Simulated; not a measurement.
Reactions of C2H3NO3, SMILES `N#COC(O)O`.

Computed with an electronic-structure code on PBE0-D4/def2-TZVP structures; ΔE is electronic, products minus reactants. CCSD(T)/CBS adds triple-zeta CCSD(T) − MP2 to the extrapolated MP2 energy (def2 sets, frozen cores). This one scheme is used for every species, atoms too. DFT in def2-TZVPP. No spin–orbit coupling; open shells (•) take unrestricted orbitals. Spin–orbit coupling would lower the free atoms: a little for C, O. Bonds to Ge are less sure, by a few kJ/mol each and by 10 to 20 or more in all where they break to atoms, as the def2 sets lack core-valence functions. Scalar relativity is left out up to krypton. One conformer a species, not always the lowest.

```json
{"reaction": "`N#COC(O)O` → 2 C• + 3 H• + N• + 3 O•", "PBE0-D4 (eV)": "39.64"}
{"reaction": "`N#COC(O)O` + H₂ → `OCO` + `N#CO`", "PBE0-D4 (eV)": "-0.42"}
{"reaction": "`N#COC(O)O` + CH₃OH → `OCC(O)O` + `N#CO`", "PBE0-D4 (eV)": "-0.23"}
{"reaction": "`N#COC(O)O` + H₂ → `N#COCO` + H₂O", "PBE0-D4 (eV)": "-0.42"}
{"reaction": "`N#COC(O)O` + `C[SiH3]` → `N#CC[SiH3]` + `OC(O)O`", "PBE0-D4 (eV)": "-0.67"}
{"reaction": "`N#COC(O)O` + `C[O][GeH3]` → `C[O][GeH2][C]#N` + `OC(O)O`", "PBE0-D4 (eV)": "-0.92"}
```

(1) Give the CCSD(T)/CBS values in the same order. (Best estimate.)

Largest T1 diagnostic: 0.014, for `N#CO`.

Results:

(1) The calculation gave: 39.43, -0.47, -0.30, -0.51, -0.81, -1.18 eV.

Wall times of runs on species here (2 to 11 atoms): PBE0-D4/def2-TZVPP single point (13 runs), 0.05 to 3.3 s each; PBE0-D4/def2-TZVP relaxation (13 runs), 0.15 to 39 s each; CCSD(T)/def2-TZVPP single point (13 runs), 0.1 s to 2.6 min each; PBE0-D4/def2-TZVP vibrational analysis (11 runs), 0.15 s to 2.3 min each. They ran on 2 to 4 threads of various AMD EPYC and Arm Neoverse processors (where recorded). Some hosts were shared, and the program was a development build.
